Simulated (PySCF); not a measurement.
Isomers of C6H12O3, one conformer each; single-point electronic energies without zero-point terms and without any empirical dispersion term.

Computed with PySCF at PBE0/pcSseg-1, non-relativistic, each on one gas-phase PBE0-D3(BJ)/def2-SVP geometry that isn't relaxed in the solvent. The solvent is an IEF-PCM continuum (Bondi radii, 1.10 Å for H, scaled by 1.2). Specific hydrogen bonds and non-electrostatic terms are outside this model.

```tsv
isomer	relative energy, gas (kcal/mol)	dipole (D)
propyl lactate, `CCCOC(=O)[C@H](C)O`	0.0	3.20
2-ethoxyethyl acetate, `CCOCCOC(C)=O`	11.9	3.02
```

Question: How do the relative energies look in acetonitrile (ε = 35.69)?

Answer: 
```
                               isomer  relative energy, solvent (kcal/mol)  E(solvent) − E(gas) (kcal/mol)  dipole in solvent (D)
 propyl lactate, `CCCOC(=O)[C@H](C)O`                                  0.0                            -6.1                   3.88
2-ethoxyethyl acetate, `CCOCCOC(C)=O`                                 11.0                            -7.0                   4.00
```

The order is unchanged. Conformers: `[CH3:1][CH2:2][CH2:3][O:4][C:5](=[O:6])[C@H:7]([CH3:8])[OH:9]` with C1–C2–C3–O4 177°, C2–C3–O4–C5 84°, C3–O4–C5–O6 0°, O4–C5–C7–C8 -56°, C5–C7–O9–H -3°; `[CH3:1][CH2:2][O:3][CH2:4][CH2:5][O:6][C:7]([CH3:8])=[O:9]` with C1–C2–O3–C4 83°, C2–O3–C4–C5 92°, O3–C4–C5–O6 -175°, C4–C5–O6–C7 -84°, C5–O6–C7–C8 179°. 2-ethoxyethyl acetate, `CCOCCOC(C)=O` gains most from the continuum, while propyl lactate, `CCCOC(=O)[C@H](C)O` has the largest gas-phase dipole. The gains span 0.9 kcal/mol, the gas-phase energies 11.9 kcal/mol.

Cost: 4 timed runs behind this (PBE0/pcSseg-1 NMR shielding; inputs of 21 atoms) took 36 s to 2 min of wall time each, on one thread of Arm Neoverse N1 (where recorded). Some hosts were shared, so the times are rough.
